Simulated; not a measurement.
Si(amdMe)2 (C₈H₁₈N₄Si) was relaxed with PBE-D4 (def2-SVP) in these states: charge +1 doublet, neutral singlet. The geometries follow in no particular order.

A:

```xyz
31

Si    0.427    0.399    0.547
N    -1.297    0.821    1.279
C    -2.017    0.820    2.533
C    -1.605    1.476    0.155
C    -2.814    2.299   -0.115
N    -0.559    1.300   -0.696
C    -0.434    1.786   -2.052
H    -2.168    1.843    2.939
H    -1.434    0.248    3.280
H    -3.010    0.331    2.434
H    -2.564    3.377    0.000
H    -3.634    2.059    0.586
H    -3.167    2.154   -1.155
H     0.548    1.472   -2.453
H    -0.487    2.894   -2.108
H    -1.217    1.362   -2.717
N     1.928   -0.231   -0.470
C     3.150    0.241   -1.081
C     1.589   -1.490   -0.174
C     2.352   -2.730   -0.477
N     0.425   -1.426    0.525
C    -0.359   -2.527    1.039
H     4.057   -0.095   -0.534
H     3.149    1.347   -1.076
H     3.234   -0.092   -2.138
H     2.910   -3.055    0.429
H     3.082   -2.571   -1.291
H     1.670   -3.557   -0.754
H    -1.245   -2.120    1.560
H     0.212   -3.145    1.764
H    -0.725   -3.188    0.224
```

B:

```xyz
31

Si   -0.445   -1.031   -0.434
N     1.628   -1.252   -0.093
C     2.592   -2.251    0.282
C     1.831   -0.318   -1.016
C     3.122   -0.005   -1.717
N     0.646    0.243   -1.326
C     0.428    1.331   -2.237
H     3.038   -2.801   -0.581
H     2.099   -3.009    0.923
H     3.437   -1.827    0.873
H     3.155   -0.499   -2.713
H     3.996   -0.354   -1.135
H     3.225    1.084   -1.890
H    -0.658    1.532   -2.293
H     0.789    1.119   -3.271
H     0.918    2.274   -1.900
N    -2.000    0.389   -0.270
C    -3.232    0.768   -0.908
C    -1.803    0.383    1.044
C    -2.731    0.913    2.099
N    -0.669   -0.297    1.303
C    -0.067   -0.493    2.592
H    -4.138    0.280   -0.477
H    -3.191    0.478   -1.978
H    -3.406    1.870   -0.877
H    -3.341    0.090    2.531
H    -3.423    1.672    1.688
H    -2.162    1.369    2.934
H     0.840   -1.115    2.467
H    -0.736   -1.010    3.319
H     0.258    0.465    3.061
```

**Question.** Judge from the bond lengths which geometry belongs to which state (an estimate).

**Answer.** A is the charge +1 doublet (Si1–N17 1.920 Å, Si1–N2 1.920 Å, Si1–N6 1.825 Å); B is the neutral singlet (Si1–N17 2.112 Å, Si1–N2 2.112 Å, Si1–N6 1.899 Å).

Timing: of two timed runs behind this (PBE-D4/def2-SVP relaxation; inputs of 31 atoms), the shorter took 23 s of wall time and the longer 48 s, on one NVIDIA H100 GPU, with 2 threads of AMD EPYC 7R13. Launch command: `dft run in.yaml --threads 2 --pin off --events-out ev --progress --plain --max-ram 32768MiB --backend cuda --devices 0, --max-vram 18GiB`. The hosts and some GPUs were shared, and the program was a development build.
